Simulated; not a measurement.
The numbers below are computed, except where a source is named.
The technetium ion Tc3+, configuration [Kr] 4d4. Code: a radial shooting solver on a logarithmic mesh with Libxc functionals. Model: scalar-relativistic Kohn-Sham, SCAN, spin-polarised, spherical densities, finite nucleus; open shells are filled with parallel spins first (spin-orbit coupling, left out, can overturn this in heavy ions); meta-GGA in the generalised Kohn-Sham scheme; Fermi nuclear charge, rms radius 4.4112 fm.

Local quantities along the radius. ELF = 1/(1 + alpha^2) is the electron localisation function; alpha = (tau - tau_W)/tau_unif compares the Pauli kinetic energy density with that of the uniform gas (summed over spins). tau is taken from the large components.

r (bohr)    ELF    alpha
0.00154   1.000  0.02177
0.002037  1.000  0.02222
0.002696  0.999  0.02334
0.003595  0.999  0.02546
0.004757  0.999  0.02891
0.006294  0.999  0.03458
0.008328  0.998  0.04415
0.01102   0.996  0.06124
0.01458   0.991  0.09430
0.01929   0.974   0.1649
0.02573   0.898   0.3376
0.03404   0.650   0.7332
0.04504   0.354    1.351
0.0596    0.343    1.384
0.07885   0.593   0.8285
0.1043    0.765   0.5542
0.138     0.678   0.6891
0.1841    0.333    1.416
0.2436    0.385    1.265
0.3223    0.717   0.6288
0.4265    0.761   0.5609
0.5643    0.401    1.222
0.7467    0.215    1.913
0.9879    0.706   0.6450
1.318     0.765   0.5538
1.743     0.526   0.9486
2.307     0.198    2.010
3.052     0.034    5.292
4.038     0.002    21.25
5.343     0.000    169.3

On this mesh the ELF has minima near r = 0.052, 0.21, 0.65 bohr, which separate the shells, and maxima near 0.10 (0.77), 0.37 (0.78), 1.1 (0.79).

The calculation behind this took 0.28 s (wall time) on one thread (processor not recorded).
